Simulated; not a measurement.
A geometry optimisation was started from the structure below. [SiH2]+, start shape: bent 120.

```xyz
3

Si     0.0000     0.0000    -0.4795
H      1.2457     0.0000     0.2397
H     -1.2457     0.0000     0.2397
```
Charge +1, spin multiplicity 2.

Q: What does the optimisation end at, by frozen-core MP2/def2-TZVP, unrestricted as run?

A: After 4 energy evaluations the energy has fallen by 0.62 kcal/mol and the intended bonds are there, in a shape that is bent, 120°. The end point (C2v): minimum.

Final geometry:
```xyz
3

Si     0.0000     0.0000    -0.4910
H      1.2782     0.0000     0.2455
H     -1.2782     0.0000     0.2455
```

At the end point <S²> of the reference = 0.76. Bonds are judged by distance (1.2 times the sum of covalent radii, 1.32 for bridging hydrogen, 1.5 where pieces are held stiffly; atoms across a flat four-ring of two O, N, S or halogen bridges, and doubly bridged s-block atoms, are not joined).
